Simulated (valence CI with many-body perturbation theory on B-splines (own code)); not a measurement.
# Bk91+: electric-dipole lines

Method: configuration interaction combined with many-body perturbation theory (CI+MBPT): four valence electrons over a frozen Dirac-Fock core [He], radial functions for each j: 11 s, 11 p, 9 d, 7 f, 5 g, 2 h, 1 i, with the one-electron correlation potential Σ1 (screened to all orders), the two-electron term Σ2, the three-electron term Σ3, Breit, model QED; selected single and double excitations, second order for the rest (own B-spline code, finite nucleus).

The last digits are not significant, and no measured levels were compared; by estimate large intervals hold to a few tenths of a per cent, small ones and those within an open d or f shell to about a per cent. Among the levels kept, up to 280 cm⁻¹ of a level comes from second order outside the variational space, and about a tenth of that is noise between levels of different J, which matters for small intervals.

Lines 1 to 50 of 174 in falling wavelength, among levels below 27675 eV, chosen from the strongest by gf and those to the six lowest levels. Wavelengths and rates use the calculated energies. Electric multipoles are in the length gauge, E1 and E2 with the static RPA response of the core. Weak lines are less certain than strong ones. Lines between different terms over intervals too small for the method are left out, as are lines whose strength nearly cancels. The highest levels of a list are the least certain.

Levels are named by their leading jj configuration (3d3/2^4 stands for four electrons in 3d with j = 3/2), which in mixed levels can hold well under half, so a name can repeat and another be missing. Letters in brackets count levels of one name in rising energy.

```tsv
λ vac (nm)	Upper	Lower	A (s⁻¹)	S (a.u.)
3.308	(2s 2p1/2 2p3/2^2) J=2 [a]	(2s^2 2p3/2^2) J=2	5.38e+09	4.80e-04
2.953	(2s 2p1/2 2p3/2^2) J=3	(2s^2 2p3/2^2) J=2	2.58e+10	2.29e-03
2.840	(2s 2p1/2^2 3d5/2) J=3	(2s^2 2p1/2 3d5/2) J=2	2.65e+11	2.10e-02
2.653	(2s^2 2p1/2 3d5/2) J=3	(2s^2 2p1/2 3p3/2) J=2	4.83e+11	3.11e-02
2.650	(2s 2p1/2^2 3d5/2) J=2	(2s 2p1/2^2 3p3/2) J=1	4.51e+11	2.07e-02
2.647	(2s 2p1/2^2 3d5/2) J=3	(2s 2p1/2^2 3p3/2) J=2	1.99e+11	1.28e-02
2.643	(2s 2p1/2^2 2p3/2) J=2	(2s^2 2p1/2 2p3/2) J=2	3.11e+10	1.42e-03
2.609	(2s^2 2p1/2 3d5/2) J=2	(2s^2 2p1/2 3p3/2) J=1	4.35e+11	1.90e-02
2.560	(2s 2p1/2^2 2p3/2) J=2	(2s^2 2p1/2 2p3/2) J=1	3.59e+10	1.49e-03
2.203	(2s 2p1/2 2p3/2^2) J=1 [a]	(2s^2 2p3/2^2) J=2	5.84e+10	9.24e-04
2.191	(2s 2p1/2 2p3/2^2) J=2 [b]	(2s^2 2p3/2^2) J=2	4.30e+10	1.12e-03
2.069	(2s 2p1/2^2 2p3/2) J=1	(2s^2 2p1/2 2p3/2) J=2	1.10e+11	1.45e-03
2.018	(2s 2p1/2^2 2p3/2) J=1	(2s^2 2p1/2 2p3/2) J=1	2.36e+10	2.87e-04
0.7709	(2s^2 2p1/2 3d3/2) J=1	(2s^2 2p1/2 3p1/2) J=0	1.02e+13	6.91e-03
0.7539	(2s^2 2p3/2 3d3/2) J=2	(2s^2 2p3/2 3p1/2) J=1	8.19e+12	8.66e-03
0.7538	(2s^2 2p3/2 3d3/2) J=2	(2s^2 2p3/2 3p1/2) J=2	8.06e+12	8.52e-03
0.7522	(2s 2p1/2^2 3d3/2) J=1	(2s 2p1/2^2 3p1/2) J=0	1.13e+13	7.10e-03
0.7505	(2s 2p1/2^2 3d3/2) J=1	(2s 2p1/2^2 3p1/2) J=1	5.78e+12	3.62e-03
0.7495	(2s^2 2p3/2 3d3/2) J=3	(2s^2 2p3/2 3p1/2) J=2	1.66e+13	2.42e-02
0.7485	(2s 2p1/2^2 3d3/2) J=2	(2s 2p1/2^2 3p1/2) J=1	1.68e+13	1.74e-02
0.7477	(2s 2p1/2^2 3p3/2) J=1	(2s 2p1/2^2 3s) J=0	1.61e+13	9.98e-03
0.7461	(2s^2 2p3/2 3d3/2) J=1	(2s^2 2p3/2 3p1/2) J=1	1.38e+13	8.51e-03
0.7461	(2s 2p1/2 2p3/2 3p3/2) J=1	(2s 2p1/2 2p3/2 3s) J=1 [a]	1.90e+13	1.17e-02
0.7457	(2s^2 2p1/2 3d3/2) J=2	(2s^2 2p1/2 3p1/2) J=1	1.70e+13	1.74e-02
0.7411	(2s^2 2p3/2 3d3/2) J=0	(2s^2 2p3/2 3p1/2) J=1	1.70e+13	3.43e-03
0.7404	(2s^2 2p3/2 3p3/2) J=1	(2s^2 2p3/2 3s) J=1	1.71e+13	1.03e-02
0.7349	(2s^2 2p3/2 3p3/2) J=3	(2s^2 2p3/2 3s) J=2	2.57e+13	3.52e-02
0.7337	(2s 2p1/2 2p3/2 3p3/2) J=3	(2s 2p1/2 2p3/2 3s) J=2 [a]	2.54e+13	3.47e-02
0.7329	(2s^2 2p1/2 3d3/2) J=1	(2s^2 2p1/2 3p1/2) J=1	6.25e+12	3.64e-03
0.7301	(2s 2p1/2^2 3p3/2) J=2	(2s 2p1/2^2 3s) J=1	1.70e+13	1.64e-02
0.7274	(2s^2 2p1/2 3p3/2) J=2	(2s^2 2p1/2 3s) J=1	2.64e+13	2.51e-02
0.7266	(2s^2 2p1/2 3p3/2) J=1	(2s^2 2p1/2 3s) J=1	9.06e+12	5.14e-03
0.7252	(2s^2 2p1/2 3p3/2) J=1	(2s^2 2p1/2 3s) J=0	1.80e+13	1.01e-02
0.7212	(2s^2 2p3/2 3p3/2) J=2	(2s^2 2p3/2 3s) J=1	1.39e+13	1.29e-02
0.7207	(2s 2p1/2^2 3p3/2) J=1	(2s 2p1/2^2 3s) J=1	9.29e+12	5.15e-03
0.7167	(2s^2 2p1/2 3d5/2) J=2	(2s 2p1/2^2 3s) J=1	9.59e+12	8.72e-03
0.7156	(2s^2 2p3/2 3p3/2) J=2	(2s^2 2p3/2 3s) J=2	1.39e+13	1.25e-02
0.7037	(2s^2 2p3/2 3p3/2) J=0	(2s^2 2p3/2 3s) J=1	2.89e+13	4.98e-03
0.2659	(2s^2 2p3/2^2) J=2	(2s 2p1/2^2 2p3/2) J=1	6.64e+11	3.08e-05
0.2606	(2s^2 2p3/2^2) J=0	(2s 2p1/2^2 2p3/2) J=1	1.45e+12	1.26e-05
0.2587	(2s^2 2p3/2^2) J=2	(2s 2p1/2^2 2p3/2) J=2	7.15e+11	3.05e-05
0.2386	(2s^2 2p1/2 4p1/2) J=1	(2s^2 2p1/2 3d3/2) J=2	6.69e+13	1.35e-03
0.2371	(2s^2 2p1/2 4s) J=0	(2s^2 2p1/2 3p3/2) J=1	2.68e+14	1.76e-03
0.2369	(2s^2 2p1/2 4s) J=1	(2s^2 2p1/2 3p3/2) J=2	2.24e+14	4.41e-03
0.2200	(2s 2p1/2 2p3/2^2) J=2 [a]	(2s^2 2p1/2 2p3/2) J=2	6.96e+11	1.83e-05
0.2194	(2s 2p1/2 2p3/2^2) J=2 [a]	(2s^2 2p1/2 2p3/2) J=1	5.29e+13	1.38e-03
0.2182	(2s 2p1/2 2p3/2^2) J=3	(2s^2 2p1/2 2p3/2) J=2	5.13e+13	1.84e-03
0.2160	(2p1/2^2 2p3/2^2) J=2	(2s 2p1/2^2 2p3/2) J=1	1.56e+14	3.88e-03
0.2159	(2s 2p3/2^3) J=2	(2s^2 2p3/2^2) J=2	1.62e+14	4.03e-03
0.2154	(2p1/2 2p3/2^3) J=1	(2s 2p1/2 2p3/2^2) J=1 [a]	2.42e+14	3.59e-03
```

Run time: the calculation behind this took 3.6 min on one thread of Arm Neoverse V1. The host was shared, so the time is rough.
